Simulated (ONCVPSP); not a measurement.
Building the ONCV potential for lead (Pb) (PBE, fully relativistic).

```
Element                 : lead
Generator               : ONCVPSP 4.0.1
Type                    : optimised norm-conserving Vanderbilt (ONCV)
Functional              : PBE
Relativity              : fully relativistic
Frozen core             : [Xe] 4f14 5d10
Valence charge          : 4
Reference configuration : 6s2 6p2
Partial waves           : 6s: rc 2.00 bohr, ncon 5, nbas 8, qcut 3.7 1/bohr, 2 projectors, debl 2.3 Ha; 6p: rc 2.00 bohr, ncon 3, nbas 6, qcut 4.1 1/bohr, local
Local potential         : the p channel
Core correction         : polynomial model core, fcfact 0.35
```

Open shells are filled in proportion to 2j + 1.

All-electron outer shells of the reference configuration (PBE, scalar-relativistic, ld1.x):

```json
{"shell": "5p", "level (eV)": "-85.83", "outermost node (bohr)": "0.49", "outermost maximum (bohr)": "0.88"}
{"shell": "5d", "level (eV)": "-21.18", "outermost node (bohr)": "0.52", "outermost maximum (bohr)": "1.07"}
{"shell": "6s", "level (eV)": "-12.04", "outermost node (bohr)": "1.01", "outermost maximum (bohr)": "1.95"}
{"shell": "6p", "level (eV)": "-3.50", "outermost node (bohr)": "1.18", "outermost maximum (bohr)": "2.67"}
```

Problem. Is a potential produced?

Solution. No. ONCVPSP 4.0.1 stopped with "ERROR pspot: first pseudo wave function has node, program will stop": the optimised pseudo-wave of the first projector has a node, so the radial equation cannot be inverted for a potential. It happened in the s channel.

Cost: the ONCVPSP run behind this lasted 0.39 s of wall time on one thread (processor not recorded).
